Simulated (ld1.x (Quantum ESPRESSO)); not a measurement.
## Logarithmic derivatives: Mg (Z = 12), TM

- Element: magnesium (Mg)
- Generator: ld1.x (Quantum ESPRESSO) 7.5
- Type: norm-conserving Troullier–Martins (Kleinman–Bylander form)
- Functional: PBE
- Relativity: non-relativistic
- Frozen core: [He] 2s2
- Valence charge: 8
- Reference configuration: 2p6 3s2 3p0
- Partial waves: 2p (bound): rc 0.55 bohr; 3s (bound): rc 1.70 bohr
- Local potential: the s channel
- Core correction: a·sin(br)/r model core inside 0.30 bohr

The phase is arctan(r·u′/u) with u = r·R(r), unwrapped; energies in Ry, scanned from -5 to 5 Ry. A pole is an energy at which the radial function vanishes at the test radius. The pseudo phase is shifted by a multiple of π to meet the all-electron one at the reference energy, and phase errors are pseudo minus all-electron; the curves can meet again beyond the range given. Levels narrower than the energy grid can be missing from the lists of poles.

Problem. For each channel, where are the poles, and over which energies does the pseudopotential scatter like the atom?

Solution.

```tsv
channel	radius (bohr)	reference energy (Ry)	poles, all-electron	poles, pseudo	unbroken range about the reference energy with phases within 0.05 rad	phase error 1 Ry above the reference energy (rad)
s	1.86	-0.35	none	3.26	below 0.5	-0.065
p	1.86	-3.43	-3.30	-3.29	-3.5 to -1.8	+0.032
```

Phases in the p channel:

| E (Ry) | all-electron | pseudo |
| --- | --- | --- |
| -5.00 | 1.294 | 1.308 |
| -4.48 | 1.257 | 1.276 |
| -3.96 | 1.160 | 1.188 |
| -3.44 | -1.206 | -1.206 |
| -2.92 | -1.759 | -1.738 |
| -2.40 | -1.834 | -1.801 |
| -1.88 | -1.884 | -1.837 |
| -1.36 | -1.936 | -1.870 |
| -0.84 | -2.000 | -1.904 |
| -0.32 | -2.089 | -1.943 |
| 0.20 | -2.226 | -1.991 |
| 0.72 | -2.464 | -2.053 |
| 1.24 | -2.897 | -2.138 |
| 1.76 | -3.516 | -2.258 |
| 2.28 | -4.000 | -2.441 |
| 2.80 | -4.269 | -2.723 |
| 3.32 | -4.422 | -3.127 |
| 3.84 | -4.518 | -3.566 |
| 4.36 | -4.584 | -3.910 |
| 4.88 | -4.633 | -4.135 |

The calculation behind this needed 1.1 s (wall time) on one thread (processor not recorded).
